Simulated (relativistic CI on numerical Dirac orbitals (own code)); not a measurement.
Bk18+: sensitivity of the levels to the model

Base calculation: Dirac-Coulomb-Breit CI, orbitals from a KLI potential per configuration, model QED, unscaled Slater integrals.

Configuration list (outside the closed core [Kr] 4d10 4f14 5s2): 5p⁶5d¹⁰6s, 5p⁶5d¹⁰5f, 5p⁶5d¹⁰6p, 5p⁶5d¹⁰6d, 5p⁶5d⁹6s5f, 5p⁶5d¹⁰6f, 5p⁶5d⁹6s², 5p⁶5d¹⁰6g, 5p⁶5d¹⁰7s, 5p⁶5d¹⁰5g, 5p⁶5d⁹6s5g, 5p⁶5d⁹6s6p, 5p⁶5d¹⁰7p, 5p⁵5d¹⁰6s5f, 5p⁶5d¹⁰7d, 5p⁶5d¹⁰8s, 5p⁶5d⁹6s6d, 5p⁶5d¹⁰8p, 5p⁵5d¹⁰6s5g. Double excitations out of closed p, d and f shells are left out; levels of such configurations are missing from the list, as are those of other unlisted configurations, and high levels can miss mixing partners.

Variants: (1) Breit term removed; (2) one mean potential for all configurations. Shifts of the energy above 5p⁶5d¹⁰6s ²S1/2, in cm⁻¹, for the lowest level and the first level of each name with at least 55 % of one term (blank where a level changes its place among those of its configuration and J or its character, or is not in the variant):

```tsv
Level	Base	Δ(1)	Δ(2)
5p⁶5d¹⁰6s ²S1/2	0	0	0
5p⁶5d¹⁰5f ²F°5/2	186594	+2835	+1308
5p⁶5d¹⁰5f ²F°7/2	205494	+3555	+1237
5p⁶5d¹⁰6p ²P°1/2	236110	-1417	+41
5p⁶5d¹⁰6p ²P°3/2	447883	+749	+292
5p⁶5d¹⁰6d ²D3/2	814482	+1468	+491
5p⁶5d¹⁰6d ²D5/2	849949	+1946	+584
5p⁶5d⁹6s² ²D5/2	895368	-975	+1031
5p⁶5d⁹6s² ²D3/2	1001318	+800	+1540
5p⁶5d⁹6s5f ⁴P°1/2	1013483	+1495	-441
5p⁶5d⁹6s5f ⁴P°3/2	1024600	+1706	-438
5p⁶5d⁹6s5f ²P°1/2	1037818	+1600	-432
5p⁶5d⁹6s5f ⁴H°11/2	1046791	+1845	-485
5p⁶5d⁹6s5f ⁴H°13/2	1052962	+2492	-385
5p⁶5d⁹6s5f ²H°11/2	1070952	+2396	-369
5p⁶5d⁹6s5f ⁴G°11/2	1086195	+2386	-497
5p⁶5d⁹6s5f ²G°9/2	1099891	+2358	-470
5p⁶5d⁹6s5f ⁴D°1/2	1109221	+2658	-375
5p⁶5d¹⁰7s ²S1/2	1141848	+1500	+1015
5p⁶5d⁹6s5f ⁴H°7/2	1148113	+3491	-261
5p⁶5d¹⁰5g ²G9/2	1159943	+3453	-675
5p⁶5d¹⁰5g ²G7/2	1160666	+3312	-684
```

At this charge transitions that keep the count of f electrons are usually good to a few per cent. Levels that differ in their count of f electrons can be misplaced by several ten thousand cm⁻¹, since the correlation energy of f electrons is missing or only estimated; rates across such gaps can be off by orders of magnitude.

Ionisation energy from one configuration of each of the two ions, the ground ones as tabulated or assumed: base 360.627 eV; Breit term removed 360.931 eV. The NIST ASD value (theoretical) is 361 ± 3 eV.

LS names give the leading component of a level, which can be under half, so a name can repeat, a term be missing and a line seem to break the LS rules.

Timing: 3 timed runs behind this took 0.57 to 1.7 s of wall time each, on one thread of Arm Neoverse V2. The hosts were shared with other jobs, which can slow a run.
